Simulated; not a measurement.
Results of a calculation; reference values are marked as such.
All-electron atom: Cf42+ in [Kr] 4d10 4f10. Code: a radial shooting solver on a logarithmic mesh with Libxc functionals. Model: non-relativistic Kohn-Sham, TPSS, spin-polarised, spherical densities, point nucleus; open shells are filled with parallel spins first (spin-orbit coupling, left out, can overturn this in heavy ions); meta-GGA in the generalised Kohn-Sham scheme; relativity is left out, which matters for an element this heavy.

Normalised radial functions P(r) = r R(r), r in bohr:

r          4d down  4f down
0.0005785   0.0000   0.0000
0.0007354   0.0000   0.0000
0.0009349   0.0000   0.0000
0.001188    0.0001   0.0000
0.001523    0.0001   0.0000
0.001936    0.0002   0.0000
0.002461    0.0005   0.0000
0.003129    0.0009   0.0000
0.003977    0.0019   0.0000
0.005056    0.0037   0.0000
0.006428    0.0073   0.0001
0.008171    0.0142   0.0002
0.01047     0.0278   0.0006
0.01331     0.0520   0.0014
0.01692     0.0952   0.0035
0.02151     0.1687   0.0081
0.02735     0.2875   0.0186
0.03477     0.4653   0.0412
0.0442      0.7050   0.0875
0.05618     0.9787   0.1767
0.072       1.2107   0.3428
0.09153     1.2382   0.6040
0.1164      0.9056   0.9738
0.1479      0.1443   1.4111
0.188      -0.8800   1.8042
0.239      -1.7533   1.9908
0.3039     -2.0432   1.8428
0.3863     -1.6571   1.3809
0.495      -0.9203   0.7808
0.6293     -0.3447   0.3210
0.8        -0.0787   0.0861
1.017      -0.0096   0.0132

4d down: eigenvalue -2389.8 eV, 1 radial node at r = 0.153 bohr, <r> = 0.313 bohr, 90 % of the charge inside 0.457 bohr. 4f down: eigenvalue -2031.2 eV, 0 radial nodes, <r> = 0.289 bohr, 90 % of the charge inside 0.434 bohr.

Timing: the calculation behind this took 0.14 s (wall time) on one thread (processor not recorded).
